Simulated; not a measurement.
Species: the iodine ion I12+. Configuration: [Ar] 3d10 4s2 4p(1/2: 1, 3/2: 4) 4d(3/2: 4, 5/2: 2) (not the ground configuration). Method: Dirac Kohn-Sham, PBE, spin-unpolarised, spherical densities, finite nucleus; Fermi nuclear charge, rms radius 4.75 fm; computed with a radial shooting solver on a logarithmic mesh with Libxc functionals.

Normalised radial functions P(r) = r R(r) (large component), r in bohr:

```
   r/bohr * 3d3/2 (the largest magnitude, 1.9, reaches the edge; | marks zero)
 0.002015 *
 0.002603 *
 0.003336 *
 0.004309 *
 0.005521 *
 0.007132 *
  0.00914 *
  0.01181 *
  0.01513 *
  0.01954 |*
  0.02504 | *
  0.03209 |  *
  0.04146 |    *
  0.05312 |        *
  0.06862 |              *
  0.08794 |                      *
   0.1136 |                                 *
   0.1456 |                                           *
    0.188 |                                                    *
    0.241 |                                                      *
   0.3113 |                                                *
   0.3989 |                                   *
   0.5152 |                    *
   0.6603 |         *
   0.8461 |  *
    1.093 |*
    1.401 *
    1.809 *
    2.318 *
```

3d3/2: eigenvalue -855.97 eV, 0 radial nodes, <r> = 0.285 bohr, 90 % of the charge inside 0.448 bohr.

The run behind this took 0.14 s on one thread (processor not recorded).
